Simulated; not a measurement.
Values are calculated unless marked as measured or tabulated.
All-electron atom: Pa XXII in [Xe] 4f14 5d2 (the NIST ground configuration). Level of theory: scalar-relativistic Kohn-Sham, exchange-only LDA, spin-polarised, spherical densities, point nucleus; open shells are filled with parallel spins first (spin-orbit coupling, left out, can overturn this in heavy ions) (a radial shooting solver on a logarithmic mesh with Libxc functionals).

Unscreened Slater integrals over Kohn-Sham orbitals (hartree). They are taken over the spin-up orbitals.

\begin{tabular}{lr}
integral & value \\ \hline
F0(5d,5d) & 1.1314 \\
F2(5d,5d) & 0.60434 \\
F4(5d,5d) & 0.41782 \\
F0(5d,5p) & 1.1840 \\
F2(5d,5p) & 0.62857 \\
G1(5d,5p) & 0.78911 \\
G3(5d,5p) & 0.50323 \\
F0(5d,5s) & 1.2277 \\
G2(5d,5s) & 0.57138 \\
F0(5d,4f) & 1.4116 \\
F2(5d,4f) & 0.41905 \\
F4(5d,4f) & 0.21157 \\
G1(5d,4f) & 0.12328 \\
G3(5d,4f) & 0.13102 \\
G5(5d,4f) & 0.11017 \\
F0(5p,5p) & 1.2481 \\
F2(5p,5p) & 0.67568 \\
F0(5p,5s) & 1.3028 \\
G1(5p,5s) & 0.87049 \\
F0(5p,4f) & 1.5256 \\
F2(5p,4f) & 0.49600 \\
G2(5p,4f) & 0.15596 \\
G4(5p,4f) & 0.14418 \\
F0(5s,5s) & 1.3696 \\
F0(5s,4f) & 1.6440 \\
G3(5s,4f) & 0.19511 \\
F0(4f,4f) & 2.5464 \\
F2(4f,4f) & 1.3154 \\
F4(4f,4f) & 0.84983 \\
F6(4f,4f) & 0.61895 \\
\end{tabular}

Derived for the open shells (J is the average intra-shell exchange parameter used in DFT+U). 5d: Racah B = F2/49 - 5 F4/441 = 0.007596 hartree, C = 35 F4/441 = 0.03316 hartree, C/B = 4.37, F4/F2 = 0.691, J = (F2 + F4)/14 = 0.07301 hartree.

Run time: the calculation behind this needed 0.3 s of wall time on one thread (processor not recorded).
